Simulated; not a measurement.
Isomers of C$_{2}$H$_{8}$SSi$_{2}$, relaxed with PBE0-D4/def2-TZVP; electronic energies, one conformer each and not always the lowest. Functionals use def2-TZVPP; CBS adds triple-zeta CCSD(T) − MP2 to the MP2 limit of def2-TZVPP and def2-QZVPP.

Q: Order them by energy at frozen-core CCSD(T)/CBS, lowest first. (An estimate is asked.)
A. `S[SiH]1C[SiH2]C1`
B. `SC1[SiH2]C[SiH2]1`
C. `C[SiH]([SiH3])C=S`
D. `[SiH3][SiH]1CCS1`
E. `CSC1[SiH2][SiH2]1`

A: A (0.0 kJ/mol), D (96.5 kJ/mol), B (123.4 kJ/mol), C (177.3 kJ/mol), E (243.0 kJ/mol).

Q: How do B3LYP, r2SCAN-D4, B3LYP-D4, PBE-D4 place them (kJ/mol, against `S[SiH]1C[SiH2]C1`)? (Best estimate.)

A: the program gave:
```tsv
isomer	B3LYP	r2SCAN-D4	B3LYP-D4	PBE-D4
`[SiH3][SiH]1CCS1`	90.2	100.1	91.1	85.1
`CSC1[SiH2][SiH2]1`	237.1	241.1	236.9	224.4
`C[SiH]([SiH3])C=S`	158.1	183.8	161.9	170.7
`SC1[SiH2]C[SiH2]1`	123.9	129.9	121.9	123.5
```

B3LYP here is the variant with VWN-RPA as its local correlation; programs differ in this.

Wall times of runs on species here (13 atoms): PBE-D4/def2-TZVPP single point (5 runs), 3 to 4.2 s each; PBE0-D4/def2-TZVP vibrational analysis, 3.8 min. They ran on 4 threads of various AMD EPYC and Arm Neoverse processors. The hosts were shared, and the program was a development build.
